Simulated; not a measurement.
Reactions of C8H14FNOTi (`C[O][Ti]1234([F])([N](C)C)[CH]5[CH]1[CH]2[CH]3[CH]54`).

Isolated molecules relaxed with PBE0-D4/def2-TZVP; ΔE leaves out vibrations. CCSD(T)/CBS adds triple-zeta CCSD(T) − MP2 to the extrapolated MP2 energy (def2 sets, frozen cores). This one scheme is used for every species. Functionals use def2-TZVPP. def2 core potentials past Kr. For Br, Se, Ti, W outer-core shells are correlated without core-valence functions, which leaves a few kJ/mol of doubt a bond. Scalar relativity is left out up to krypton. One conformer a species, not always the lowest.

```
                                                                                                                                                                                       reaction  B2PLYP (eV)  CCSD/CBS(def2) (eV)  CCSD(T)/CBS(def2) (eV)
                              `C[O][Ti]1234([F])([N](C)C)[C@H]5[C@@H]1[C@@H]2[C@@H]3[C@H]54` + `C[Se]B(Cl)Cl` → `C[O][Ti]1234([Cl])([N](C)C)[C@H]5[C@@H]1[C@@H]2[C@@H]3[C@H]54` + `C[Se]B(F)Cl`        -0.68                -0.62                   -0.68
                                             `C[O][Ti]1234([F])([N](C)C)[C@H]5[C@@H]1[C@@H]2[C@@H]3[C@H]54` + `CNC` → `C[N](C)[Ti]1234([F])([N](C)C)[C@H]5[C@@H]1[C@@H]2[C@@H]3[C@H]54` + CH₃OH         0.52                 0.46                    0.37
                                                   `C[O][Ti]1234([F])([N](C)C)[C@H]5[C@@H]1[C@@H]2[C@@H]3[C@H]54` + H₂O → `C[O][Ti]1234([OH])([N](C)C)[C@H]5[C@@H]1[C@@H]2[C@@H]3[C@H]54` + H–F         0.63                 0.58                    0.56
                      `C[O][Ti]1234([F])([N](C)C)[C@H]5[C@@H]1[C@@H]2[C@@H]3[C@H]54` + `CN(C)[Si](O)(O)O` → `C[N](C)[Ti]1234([F])([N](C)C)[C@H]5[C@@H]1[C@@H]2[C@@H]3[C@H]54` + `CO[Si](O)(O)O`         0.00                -0.04                   -0.10
`C[O][Ti]1234([F])([N](C)C)[C@H]5[C@@H]1[C@@H]2[C@@H]3[C@H]54` + `[O]=[W]([OH])([F])([F])[Cl]` → `C[O][Ti]1234([OH])([N](C)C)[C@H]5[C@@H]1[C@@H]2[C@@H]3[C@H]54` + `[O]=[W]([F])([F])([F])[Cl]`         0.31                 0.33                    0.30
                                                  `C[O][Ti]1234([F])([N](C)C)[C@H]5[C@@H]1[C@@H]2[C@@H]3[C@H]54` + NH₃ → `C[O][Ti]1234([NH2])([N](C)C)[C@H]5[C@@H]1[C@@H]2[C@@H]3[C@H]54` + H–F         1.17                 1.05                    1.00
                `C[O][Ti]1234([F])([N](C)C)[C@H]5[C@@H]1[C@@H]2[C@@H]3[C@H]54` + `[NH2][Al]([Cl])[Br]` → `C[O][Ti]1234([NH2])([N](C)C)[C@H]5[C@@H]1[C@@H]2[C@@H]3[C@H]54` + `[F][Al]([Cl])[Br]`         0.30                 0.22                    0.18
                                                   `C[O][Ti]1234([F])([N](C)C)[C@H]5[C@@H]1[C@@H]2[C@@H]3[C@H]54` + HCl → `C[O][Ti]1234([Cl])([N](C)C)[C@H]5[C@@H]1[C@@H]2[C@@H]3[C@H]54` + H–F        -0.12                -0.13                   -0.23
```

Largest T1 diagnostic: 0.022, for `C[O][Ti]1234([Cl])([N](C)C)[C@H]5[C@@H]1[C@@H]2[C@@H]3[C@H]54`.

Wall times of runs on species here (2 to 30 atoms): PBE0-D4/def2-TZVPP single point (19 runs), 0.15 to 9.6 s each on 2 to 11 threads, plus one NVIDIA H100 GPU for 6 of the runs; PBE0-D4/def2-TZVP relaxation (19 runs), 0.65 to 63 s each on 2 to 11 threads, plus one NVIDIA H100 GPU for 6 of the runs; CCSD(T)/def2-TZVPP single point (19 runs), 0.25 s to 6 min each on 2 to 11 threads, plus one NVIDIA H100 GPU for 6 of the runs; PBE0-D4/def2-TZVP vibrational analysis (14 runs), 0.8 s to 3.2 min each on 2 to 4 threads, plus one NVIDIA H100 GPU for one of the runs. They ran on various AMD EPYC, Arm Neoverse and Intel Xeon processors (where recorded). Some hosts and some GPUs were shared, so the times are rough. The program was a development build.
